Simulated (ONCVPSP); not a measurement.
**Scattering properties, ONCV potential for tantalum (Ta)**

tantalum (Ta), optimised norm-conserving Vanderbilt (ONCV), made with ONCVPSP 4.0.1 (PBE, scalar-relativistic). Core [Xe] 4f14, reference 5d3 6s1.75 6p0.25. Waves: 6s: rc 2.30 bohr, ncon 4, nbas 9, qcut 2.5 1/bohr, 2 projectors, debl 3 Ha; 6p: rc 3.45 bohr, ncon 4, nbas 7, qcut 2.2 1/bohr, 2 projectors, debl 2.4 Ha; 5d: rc 1.65 bohr, ncon 5, nbas 9, qcut 6.8 1/bohr, 3 projectors, debl 3.3 Ha. Local part: polynomial inside 1.45 bohr (lpopt 1, dvloc0 2 Ha). Core correction: Teter function, fcfact 3.5, rcfact 1.55.

The phase is arctan(r·R′/R) of the radial function R(r), unwrapped; energies in Ha, scanned from -2 to 5 Ha. A pole is an energy at which the radial function vanishes at the test radius. The pseudo phase is shifted by a multiple of π to meet the all-electron one at the reference energy, and phase errors are pseudo minus all-electron; the curves can meet again beyond the range given. Levels narrower than the energy grid can be missing from the lists of poles.

| channel | radius (bohr) | reference energy (Ha) | poles, all-electron | poles, pseudo | unbroken range about the reference energy with phases within 0.05 rad | phase error 1 Ha above the reference energy (rad) |
| --- | --- | --- | --- | --- | --- | --- |
| s | 2.34 | -0.21 | 2.01 | 0.44, 2.02 | below 0.3 | -3.122 |
| p | 3.49 | -0.06 | -1.46, 0.67, 3.20 | 0.64, 1.78, 3.22 | -1.4 to 1.1 | -0.025 |
| d | 1.67 | -0.14 | 2.10 | 2.10 | the whole range | -0.000 |

Note: no bound ghost flagged; GHOST(+) flagged for s at 12.5 eV, p at 48.2 eV.

Phases in the s channel:

```json
{"E (Ha)": "-1.98", "all-electron": "1.288", "pseudo": "1.249"}
{"E (Ha)": "-1.62", "all-electron": "1.221", "pseudo": "1.191"}
{"E (Ha)": "-1.26", "all-electron": "1.123", "pseudo": "1.099"}
{"E (Ha)": "-0.90", "all-electron": "0.947", "pseudo": "0.927"}
{"E (Ha)": "-0.54", "all-electron": "0.551", "pseudo": "0.540"}
{"E (Ha)": "-0.18", "all-electron": "-0.293", "pseudo": "-0.293"}
{"E (Ha)": "0.18", "all-electron": "-0.966", "pseudo": "-0.989"}
{"E (Ha)": "0.54", "all-electron": "-1.248", "pseudo": "-4.292"}
{"E (Ha)": "0.90", "all-electron": "-1.384", "pseudo": "-4.513"}
{"E (Ha)": "1.26", "all-electron": "-1.466", "pseudo": "-4.603"}
{"E (Ha)": "1.62", "all-electron": "-1.522", "pseudo": "-4.662"}
{"E (Ha)": "1.98", "all-electron": "-1.567", "pseudo": "-4.708"}
{"E (Ha)": "2.34", "all-electron": "-1.607", "pseudo": "-4.748"}
{"E (Ha)": "2.70", "all-electron": "-1.647", "pseudo": "-4.788"}
{"E (Ha)": "3.06", "all-electron": "-1.692", "pseudo": "-4.833"}
{"E (Ha)": "3.42", "all-electron": "-1.751", "pseudo": "-4.894"}
{"E (Ha)": "3.78", "all-electron": "-1.843", "pseudo": "-5.000"}
{"E (Ha)": "4.14", "all-electron": "-2.029", "pseudo": "-5.284"}
{"E (Ha)": "4.50", "all-electron": "-2.578", "pseudo": "-6.650"}
{"E (Ha)": "4.86", "all-electron": "-3.768", "pseudo": "-7.528"}
```

Timing: the ONCVPSP run behind this needed 5.3 s of wall time on one thread (processor not recorded).
